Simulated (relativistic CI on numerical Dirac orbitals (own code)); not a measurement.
**Level scheme of No6+**

Calculated at this level of theory: Dirac-Coulomb-Breit CI, orbitals from a KLI potential per configuration, QED by a radiative potential, valence Slater integrals scaled by 0.75 (own radial code, finite nucleus).

Configuration list (outside the closed core [Rn]): 5f¹⁰.

The lowest level is 5f¹⁰ ⁵I8, with 67 % of that term; Hund's rules for 5f¹⁰ give ⁵I with J = 8, in agreement.

```
No.  Configuration  Term   J  E (eV)   %  Lifetime (s)   jj configuration (%)
  1           5f¹⁰    ⁵I   8  0.0000  67                         5f7/2^4 (88)
  2           5f¹⁰    ³G   5  1.5130  45                         5f7/2^4 (92)
  3           5f¹⁰    ³D   2  1.7938  29                         5f7/2^4 (97)
  4           5f¹⁰    ⁵I   7  2.1225  84      5.22e-03   5f5/2^5 5f7/2^5 (92)
  5           5f¹⁰    ³H   6  2.1366  43      3.19e+00           5f7/2^4 (69)
  6           5f¹⁰    ³F   4  2.6462  42      1.12e+01           5f7/2^4 (79)
  7           5f¹⁰    ³F   4  2.8882  30      2.62e-01           5f7/2^4 (76)
  8           5f¹⁰    ³K   8  3.2164  28      5.58e-03   5f5/2^5 5f7/2^5 (81)
  9           5f¹⁰    ⁵I   5  3.3933  35      1.21e-02   5f5/2^5 5f7/2^5 (86)
 10           5f¹⁰    ⁵S   2  3.5406  37      3.95e-02   5f5/2^5 5f7/2^5 (52)
 11           5f¹⁰    ⁵G   6  3.6461  55      1.17e-02   5f5/2^5 5f7/2^5 (68)
 12           5f¹⁰    ³G   4  3.6644  32      6.73e-03   5f5/2^5 5f7/2^5 (88)
 13           5f¹⁰    ⁵F   3  3.8844  57      1.29e-02   5f5/2^5 5f7/2^5 (93)
 14           5f¹⁰    ³D   1  3.9597  49      7.78e-03   5f5/2^5 5f7/2^5 (97)
 15           5f¹⁰    ³L   9  4.1558  82      4.37e-02  5f5/2^5 5f7/2^5 (100)
 16           5f¹⁰    ³F   2  4.1932  43      1.20e-02   5f5/2^5 5f7/2^5 (70)
 17           5f¹⁰    ⁵G   5  4.1967  45      9.92e-03   5f5/2^5 5f7/2^5 (81)
 18           5f¹⁰    ³K   7  4.4535  40      1.40e-02   5f5/2^5 5f7/2^5 (84)
 19           5f¹⁰    ⁵D   4  4.6510  28      9.33e-03   5f5/2^5 5f7/2^5 (66)
 20           5f¹⁰    ³F   3  4.7340  39      8.26e-03   5f5/2^5 5f7/2^5 (93)
 21           5f¹⁰    ³M  10  4.8536  89      1.41e+00   5f5/2^5 5f7/2^5 (95)
 22           5f¹⁰    ³H   6  5.0565  33      5.55e-03   5f5/2^5 5f7/2^5 (64)
 23           5f¹⁰    ¹H   5  5.2941  25      7.71e-03   5f5/2^5 5f7/2^5 (70)
 24           5f¹⁰    ³H   6  5.3446  33      3.73e-03   5f5/2^4 5f7/2^6 (53)
 25           5f¹⁰    ⁵D   3  5.4013  37      9.75e-03   5f5/2^5 5f7/2^5 (86)
 26           5f¹⁰    ³P   0  5.4749  65      2.40e-01           5f7/2^4 (49)
 27           5f¹⁰    ⁵F   2  5.7232  36      8.39e-03   5f5/2^5 5f7/2^5 (45)
 28           5f¹⁰    ¹L   8  5.7433  42      4.08e-02   5f5/2^5 5f7/2^5 (70)
 29           5f¹⁰    ¹G   4  5.7678  35      2.93e-02   5f5/2^5 5f7/2^5 (85)
 30           5f¹⁰    ³I   6  5.8158  37      9.14e-03   5f5/2^5 5f7/2^5 (68)
 31           5f¹⁰    ³G   5  5.8631  29      3.92e-03   5f5/2^4 5f7/2^6 (65)
 32           5f¹⁰    ¹K   7  6.0646  42      7.43e-03   5f5/2^5 5f7/2^5 (56)
 33           5f¹⁰    ³P   1  6.0680  60      6.18e-03   5f5/2^5 5f7/2^5 (55)
 34           5f¹⁰    ³G   3  6.2515  38      4.50e-03   5f5/2^4 5f7/2^6 (70)
 35           5f¹⁰    ¹G   4  6.2660  26      3.04e-03   5f5/2^4 5f7/2^6 (60)
 36           5f¹⁰    ⁵F   2  6.3095  28      4.89e-03   5f5/2^4 5f7/2^6 (63)
 37           5f¹⁰    ³K   8  6.3328  34      3.36e-03   5f5/2^4 5f7/2^6 (92)
 38           5f¹⁰    ³F   2  6.3652  47      8.45e-03   5f5/2^5 5f7/2^5 (50)
 39           5f¹⁰    ³I   7  6.6833  44      5.53e-03   5f5/2^4 5f7/2^6 (63)
 40           5f¹⁰    ³G   4  6.7205  28      5.20e-03   5f5/2^5 5f7/2^5 (46)
 41           5f¹⁰    ¹D   2  6.7962  27      3.45e-03   5f5/2^4 5f7/2^6 (87)
 42           5f¹⁰    ⁵G   4  6.8073  62      2.88e-03   5f5/2^4 5f7/2^6 (92)
 43           5f¹⁰    ⁵D   1  6.8518  51      6.38e-03   5f5/2^4 5f7/2^6 (57)
 44           5f¹⁰    ³G   3  6.8979  32      6.55e-03   5f5/2^5 5f7/2^5 (52)
 45           5f¹⁰    ³M   9  6.9928  82      6.46e-03  5f5/2^4 5f7/2^6 (100)
```

Energies count from the lowest computed level; lifetimes are radiative, by E1, M1, E2, M2 decay to levels of this space only; some are left blank where a channel outside the calculation adds to the decay or the decay crosses a small, uncertain gap. Filled j subshells are mostly left out of the jj labels.

The mean weight of the leading LS term, summed over parents, in these 45 levels is 44 %, and that of the leading jj configuration (from the same eigenvectors) 74 %, so jj coupling describes them better and the LS labels are nominal.

One configuration and one scale for all Slater integrals: terms of lower spin can come out thousands of cm⁻¹ low, and their order can be wrong.

LS names give the leading component of a level, which can be under half, so a name can repeat, a term be missing and a line seem to break the LS rules.

The calculation behind this took 0.33 s (wall time) on one thread (processor not recorded).
